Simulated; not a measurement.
Values are calculated unless marked as measured or tabulated.
All-electron atom: the lutetium ion Lu70+ in 1s1. Code: a radial shooting solver on a logarithmic mesh with Libxc functionals. Model: Dirac Kohn-Sham, LDA (Slater exchange, Perdew-Wang correlation), spin-unpolarised, spherical densities, point nucleus.

Normalised radial functions P(r) = r R(r) (large component), r in bohr:

r	1s1/2
0.001362	2.0442
0.00165	2.3602
0.001983	2.6979
0.002384	3.0691
0.002888	3.4896
0.003472	3.9187
0.004207	4.3834
0.005056	4.8302
0.006127	5.2759
0.007364	5.6560
0.008923	5.9678
0.01073	6.1467
0.013	6.1666
0.01562	5.9920
0.01893	5.5862
0.02275	4.9866
0.02735	4.2145
0.03314	3.2962
0.03983	2.4015
0.04826	1.5580
0.05801	0.9145
0.07029	0.4519
0.08449	0.1937
0.1024	0.0644
0.1231	0.0175
0.1491	0.0033
0.1792	0.0005
0.2172	0.0000
0.261	0.0000

1s1/2: eigenvalue -73206 eV, 0 radial nodes, <r> = 0.0191 bohr, 90 % of the charge inside 0.0347 bohr.

Cost: the run behind this took 0.02 s on one thread (processor not recorded).
